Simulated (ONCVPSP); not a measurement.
## N (Z = 7) ONCV: all-electron and pseudo phase curves

N (Z = 7), optimised norm-conserving Vanderbilt (ONCV), made with ONCVPSP 4.0.1 (PBE, scalar-relativistic). Core [He], reference 2s2 2p3. Waves: 2s: rc 0.95 bohr, ncon 4, nbas 8, qcut 8.7 1/bohr, local; 2p: rc 1.50 bohr, ncon 3, nbas 7, qcut 10 1/bohr, 1 projector. Local part: the s channel. Core correction: none.

The phase is arctan(r·R′/R) of the radial function R(r), unwrapped; energies in Ha, scanned from -2 to 5 Ha. A pole is an energy at which the radial function vanishes at the test radius. The pseudo phase is shifted by a multiple of π to meet the all-electron one at the reference energy, and phase errors are pseudo minus all-electron; the curves can meet again beyond the range given. Levels narrower than the energy grid can be missing from the lists of poles.

For each channel, where are the poles, and over which energies does the pseudopotential scatter like the atom?

| channel | radius (bohr) | reference energy (Ha) | poles, all-electron | poles, pseudo | unbroken range about the reference energy with phases within 0.05 rad | phase error 1 Ha above the reference energy (rad) |
| --- | --- | --- | --- | --- | --- | --- |
| s | 0.96 | -0.68 | none | none | the whole range | -0.001 |
| p | 1.52 | -0.26 | 0.72 | 0.73 | below 2.1 | +0.005 |

Phases in the s channel:

```tsv
E (Ha)	all-electron	pseudo
-1.98	-0.049	-0.053
-1.80	-0.150	-0.153
-1.62	-0.251	-0.253
-1.44	-0.350	-0.351
-1.26	-0.446	-0.447
-1.08	-0.537	-0.537
-0.90	-0.622	-0.622
-0.72	-0.701	-0.701
-0.54	-0.773	-0.773
-0.36	-0.839	-0.839
-0.18	-0.899	-0.899
0.00	-0.953	-0.954
0.18	-1.003	-1.004
0.36	-1.047	-1.049
0.54	-1.088	-1.090
0.72	-1.125	-1.128
0.90	-1.159	-1.162
1.08	-1.191	-1.194
1.26	-1.219	-1.223
1.44	-1.246	-1.250
1.62	-1.270	-1.274
1.80	-1.292	-1.298
1.98	-1.313	-1.319
2.16	-1.333	-1.339
2.34	-1.351	-1.358
2.52	-1.369	-1.376
2.70	-1.385	-1.392
2.88	-1.400	-1.408
3.06	-1.414	-1.423
3.24	-1.428	-1.438
3.42	-1.441	-1.451
3.60	-1.454	-1.464
3.78	-1.465	-1.477
3.96	-1.477	-1.489
4.14	-1.488	-1.500
4.32	-1.498	-1.512
4.50	-1.508	-1.523
4.68	-1.518	-1.534
4.86	-1.528	-1.544
```

Cost: the ONCVPSP run behind this took 1.3 s of wall time on one thread (processor not recorded).
